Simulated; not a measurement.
`[CH3][Ga]([Cl])[C]#N` + `C=N` → `C=NC#N` + `[CH3][GaH][Cl]`  (substitution at a C–Ga bond)

Gas-phase electronic energies from the program, PBE0-D4/def2-TZVP geometries. CBS: MP2 limit from def2 TZ/QZ plus the TZ coupled-cluster correction, frozen cores. This one scheme is used for every species. DFT in def2-TZVPP. For Ga outer-core shells are correlated without core-valence functions, which leaves a few kJ/mol of doubt a bond. Scalar relativity is left out up to krypton.

`[CH3][Ga]([Cl])[C]#N`:

Cartesian coordinates in Å:
```
C -0.803 -0.715 -0.830
Ga 0.621 -0.032 0.294
Cl 2.461 -1.061 0.606
C 0.535 1.653 1.255
N 0.439 2.661 1.808
H -0.534 -1.683 -1.250
H -0.999 -0.009 -1.640
H -1.719 -0.813 -0.243
```

`C=N`:

Z-matrix (Å, degrees):
```
C
N 1 1.261
H 1 1.096 2 124.9
H 1 1.092 2 118.8 3 -180.0
H 2 1.021 1 111.0 3 -0.0
```

`C=NC#N`:

```xyz
6

C    -0.559   -0.076   -0.762
N     0.615   -0.222   -0.303
C     0.874    0.060    0.975
N     1.200    0.276    2.063
H    -1.402    0.278   -0.165
H    -0.729   -0.316   -1.809
```

`[CH3][GaH][Cl]`:

```xyz
7

C     0.045   -0.734    0.616
Ga    0.044    0.636   -0.775
Cl   -0.836    2.535   -0.241
H    -0.459   -1.635    0.258
H    -0.455   -0.375    1.514
H     1.073   -1.011    0.865
H     0.587    0.585   -2.237
```

| species | BLYP-D4 energy (Eh) |
| --- | --- |
| `[CH3][Ga]([Cl])[C]#N` | -2517.98355 |
| `C=N` | -94.63992 |
| `C=NC#N` | -186.89980 |
| `[CH3][GaH][Cl]` | -2425.69833 |

Task: Work out ΔE.

Result: ΔE = (-186.89980) + (-2425.69833) − (-2517.98355) − (-94.63992) = 0.02534 Eh = +66.5 kJ/mol. CCSD(T)/CBS gives +93.0 kJ/mol.

Largest T1 diagnostic among the species: 0.016.

In def2-TZVPP, CCSD(T) changes the Hartree–Fock value by +3.4 kJ/mol (the triples alone add −2.2 kJ/mol) and MP2 changes it by +4.3 kJ/mol. At CCSD(T), def2-SVP lies −8.8 kJ/mol from the extrapolated value and def2-TZVPP +1.6 kJ/mol.

Wall times of runs on species here (5 to 8 atoms): BLYP-D4/def2-TZVPP single point (4 runs), 0.9 to 1.9 s each; CCSD(T)/def2-SVP single point (4 runs), 0.6 to 4.7 s each; PBE0-D4/def2-TZVPP single point (4 runs), 0.8 to 2.5 s each; PBE0-D4/def2-TZVP relaxation (4 runs), 8.5 to 20 s each; CCSD(T)/def2-TZVPP single point (4 runs), 2.5 to 87 s each; PBE0-D4/def2-TZVP vibrational analysis (4 runs), 11 s to 1.7 min each. They ran on 2 to 4 threads of Arm Neoverse V2 (where recorded). Some hosts were shared with other jobs. The program was a development build.
